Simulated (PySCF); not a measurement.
Correlation energy of Fr⁺ (francium, charge +1)

[Rn], closed-shell 1S. All numbers are calculated (PySCF 2.14, the spin-free X2C one-electron Hamiltonian (Gaussian nucleus), in ANO-RCC-VTZP). Frozen: [Xe] 4f14 5d10; 8 electrons correlated.

```csv
level,correlation energy (mhartree)
CCSD,-153.86
(T),-3.94
CCSD(T),-157.80
```

Diagnostics: T1 = 0.0026, D1 = 0.0052, largest double amplitude 0.036.

Task: Is a single reference adequate?

Result: Yes, within this model without spin-orbit coupling: T1 lies below 0.03 and no double amplitude reaches 0.07.
